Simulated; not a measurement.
The aim was a calculation of C$_{2}$H$_{8}$N (SMILES CC[NH3+]), charge +1, singlet, at a GFN2-xTB geometry with MP2/STO-3G.

Input for the program:
Input:
```yaml
crystal:
  periodic: [false, false, false]
  atoms:
    - {symbol: C, position_ang: [1.24236279, -0.39750113, -0.00322907]}
    - {symbol: C, position_ang: [0.10487807, 0.60216964, 0.01031472]}
    - {symbol: N, position_ang: [-1.20786753, -0.12281767, -0.00534211]}
    - {symbol: H, position_ang: [2.18965049, 0.13332978, 0.00819683]}
    - {symbol: H, position_ang: [1.21540996, -1.04156893, 0.87213189]}
    - {symbol: H, position_ang: [1.22024591, -1.01206128, -0.89968502]}
    - {symbol: H, position_ang: [0.14835877, 1.25030737, -0.86574484]}
    - {symbol: H, position_ang: [0.14351839, 1.22077270, 0.90769459]}
    - {symbol: H, position_ang: [-1.27417674, -0.73835213, 0.81691315]}
    - {symbol: H, position_ang: [-1.26963260, -0.71062506, -0.84798726]}
    - {symbol: H, position_ang: [-2.00174661, 0.52991014, 0.00336156]}
basis:
  gaussian:
    orbitals: STO-3G
total_charge: 1
magnetization: {spin_polarized: false}
correlation: {method: mp2}
scf:
  occupations: {method: fixed}
```

What the program printed (banner, timings and long lists left out):

```
Error: invalid value for `basis.gaussian`: such a run doesn't read scf.occupations; remove what it names
```

**Question.** What went wrong, and how is it mended?

**Answer.** A plane-wave key was typed in a Gaussian-basis run. The program stops before any SCF cycle: `Error: invalid value for 'basis.gaussian': such a run doesn't read scf.occupations; remove what it names`. Mend: drop it.
```diff
 correlation: {method: mp2}
-scf:
-  occupations: {method: fixed}
```
The mended run converges to -133.20908 Eh.
